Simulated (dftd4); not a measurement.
Al$_{2}$Cl$_{4}$F$_{2}$, singlet, at a GFN2-xTB geometry (such geometries of metal compounds can be far from the true shape); D4 for bp86 run with dftd4.

dftd4 was given this input:
```
$ dftd4 mol.xyz --func bp86 --charge 0 --json dftd4.json --noedisp --grad

# file mol.xyz
8

Al     1.46419259    -0.01042958     0.00597718
Al    -1.46419259     0.01042958    -0.00597718
F      0.00824385     1.15836067     0.00177834
Cl     2.17412559    -0.01837223     1.88856022
Cl     2.18951229    -0.01271037    -1.87074682
F     -0.00824385    -1.15836067    -0.00177834
Cl    -2.18951229     0.01271037     1.87074682
Cl    -2.17412559     0.01837223    -1.88856022
```

What the program printed (banner, timings and long lists left out):

```
                    ____  _____ _____     ____  _  _
      -------------|  _ \|  ___|_   _|---|  _ \| || |------------
     |             | | | | |_    | | ___ | | | | || |_           |
     |             | |_| |  _|   | ||___|| |_| |__   _|          |
     |             |____/|_|     |_|     |____/   |_|            |
     |             ===================================           |
     |            E. Caldeweyher, S. Ehlert & S. Grimme          |
     |          Mulliken Center for Theoretical Chemistry        |
     |                    University of Bonn                     |
      -----------------------------------------------------------

Rational (Becke-Johnson) damping: bp86-D4-ATM
---------------------
  s6         1.0000
  s8         3.3550
  s9         1.0000
  a1         0.4365
  a2         4.9241
 alp        16.0000
--------------------

Dispersion energy:      -1.9635233355023E-02 Eh

Gradient norm:           2.3059747205661E-03 Eh/a0
--------------------------------------------------
     #    Z           dE/dx      dE/dy      dE/dz
--------------------------------------------------
     1   13 Al    5.709E-04 -4.066E-06  2.330E-06
     2   13 Al   -5.709E-04  4.066E-06 -2.330E-06
     3    9 F     1.610E-06  2.263E-04  3.474E-07
     4   17 Cl    8.063E-04 -6.814E-06  7.005E-04
     5   17 Cl    8.120E-04 -4.714E-06 -6.938E-04
     6    9 F    -1.610E-06 -2.263E-04 -3.474E-07
     7   17 Cl   -8.120E-04  4.714E-06  6.938E-04
     8   17 Cl   -8.063E-04  6.814E-06 -7.005E-04
--------------------------------------------------

Virial:
--------------------------------------------------
      component           x          y          z
--------------------------------------------------
          x       1.650E-02 -1.104E-04  2.684E-05
          y      -1.104E-04  9.915E-04 -1.388E-05
          z       2.684E-05 -1.388E-05  9.905E-03
--------------------------------------------------

[Info] Dispersion results written to 'dftd4.txt'
[Info] JSON dump of results written to 'dftd4.json'
```
